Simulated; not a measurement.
Ts CXIV, configuration [He] 2s2 (not the ground configuration).

All-electron calculation, scalar-relativistic Kohn-Sham, SCAN, spin-polarised, spherical densities, finite nucleus; meta-GGA in the generalised Kohn-Sham scheme; Fermi nuclear charge, rms radius 6.13 fm (estimated from 0.836 A^(1/3) + 0.57 fm). Program: a radial shooting solver on a logarithmic mesh with Libxc functionals.

Energy parts (eV):
total: -605532.29
kinetic: 1061902.92
electron-nucleus: -1674719.90
Hartree: 11366.24
exchange-correlation: -4081.56

Orbitals (lengths in bohr, moments of r in powers of bohr; r(90%) holds 90 % of the orbital's charge):
| orbital | occ. | eigenvalue (eV) | <1/r> | r(90%) |
|---|---|---|---|---|
| 1s | 2 | -236045.6 | 212.3 | 0.0172 |
| 2s | 2 | -61753.65 | 51.50 | 0.0583 |

The highest occupied level is 2s at -61754 eV. Summed over all electrons, <r^2> = 0.003499 bohr^2, which gives a Langevin (diamagnetic) susceptibility term of -0.00277 x 10^-6 cm^3/mol. The electron density at the nucleus is 6.261e+07 e/bohr^3 (large components only). The density falls to 0.001 e/bohr^3 at r = 0.17 bohr.

Timing: the run behind this took 0.12 s of wall time on one thread (processor not recorded).
